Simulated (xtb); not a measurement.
C3H7ClSi, SMILES C[SiH2]/C=C/Cl. All values are semi-empirical tight-binding results from xtb (GFN2-xTB unless named), good for trends rather than for accurate numbers. Coordinates come from a GFN2-xTB optimisation. The structure was generated by enumeration; whether it is a known compound was not checked. Other conformers were not sampled.

Computed properties:
```
Item                                           Result
--------------------------------------  -------------
orbital gap                                   4.28 eV
dipole moment                                  1.97 D
zero-point energy                       53.2 kcal/mol
G − E(el) at 298.15 K (modified RRHO)   32.7 kcal/mol
static polarisability (D4 model)           79.0 bohr³
solvation energy, GFN2-xTB/ALPB(water)  -1.3 kcal/mol
solvation energy, GFN2-xTB/ALPB(dmso)   -5.3 kcal/mol
```
